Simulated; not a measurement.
Reactions of CH8NSbSi, SMILES `[CH3][Sb]([NH2])[SiH3]`.

Calculated with an electronic-structure code (gas phase, PBE0-D4/def2-TZVP geometries, no zero-point term in ΔE). CBS: MP2 limit from def2 TZ/QZ plus the TZ coupled-cluster correction, frozen cores. This one scheme is used for every species. Elements past krypton have def2 core potentials. For Ge, In, Sb outer-core shells are correlated without core-valence functions, which leaves a few kJ/mol of doubt a bond. Scalar relativity is left out up to krypton. One conformer a species, not always the lowest.

```json
{"reaction": "`[CH3][Sb]([NH2])[SiH3]` + H₂S → `[CH3][Sb]([NH2])[SH]` + SiH₄", "CCSD(T)/CBS(def2) (kJ/mol)": "-38"}
{"reaction": "`[CH3][Sb]([NH2])[SiH3]` + `CN[SiH2]O` → `CN([SiH3])[SiH2]O` + `[CH3][SbH][NH2]`", "CCSD(T)/CBS(def2) (kJ/mol)": "-22"}
{"reaction": "`[CH3][Sb]([NH2])[SiH3]` + H₂O → `[CH3][Sb]([NH2])[OH]` + SiH₄", "CCSD(T)/CBS(def2) (kJ/mol)": "-5"}
{"reaction": "`[CH3][Sb]([NH2])[SiH3]` + `[OH][GeH]([F])[SH]` → `[OH][GeH]([F])[S][SiH3]` + `[CH3][SbH][NH2]`", "CCSD(T)/CBS(def2) (kJ/mol)": "-32"}
{"reaction": "`[CH3][Sb]([NH2])[SiH3]` + H₂ → `[CH3][SbH][NH2]` + SiH₄", "CCSD(T)/CBS(def2) (kJ/mol)": "11"}
{"reaction": "`[CH3][Sb]([NH2])[SiH3]` + `[InH3]` → `[NH2][Sb]([SiH3])[InH2]` + CH₄", "CCSD(T)/CBS(def2) (kJ/mol)": "?"}
{"reaction": "`[CH3][Sb]([NH2])[SiH3]` + H₂ → `[NH2][SbH][SiH3]` + CH₄", "CCSD(T)/CBS(def2) (kJ/mol)": "-37"}
{"reaction": "`[CH3][Sb]([NH2])[SiH3]` + CH₄ → `[CH3][Sb]([CH3])[SiH3]` + NH₃", "CCSD(T)/CBS(def2) (kJ/mol)": "?"}
```

**Question.** Fill in the missing values. (Estimate.)

**Answer.** Computed: `[CH3][Sb]([NH2])[SiH3]` + `[InH3]` → `[NH2][Sb]([SiH3])[InH2]` + CH₄: -125.6 kJ/mol; `[CH3][Sb]([NH2])[SiH3]` + CH₄ → `[CH3][Sb]([CH3])[SiH3]` + NH₃: +5.7 kJ/mol.

Largest T1 diagnostic: 0.015, for `[NH2][Sb]([SiH3])[InH2]`.

Wall-clock times of runs on species here (2 to 14 atoms): PBE0-D4/def2-TZVP relaxation (18 runs), 0.15 s to 2 min each on 2 to 4 threads, plus one NVIDIA H100 GPU for 2 of the runs; PBE0-D4/def2-TZVP vibrational analysis (14 runs), 0.15 s to 6.4 min each on 2 to 4 threads, plus one NVIDIA H100 GPU for one of the runs. They ran on various AMD EPYC, Arm Neoverse and Intel Xeon processors (where recorded). Some hosts and some GPUs were shared, so the times are rough. The program was a development build.
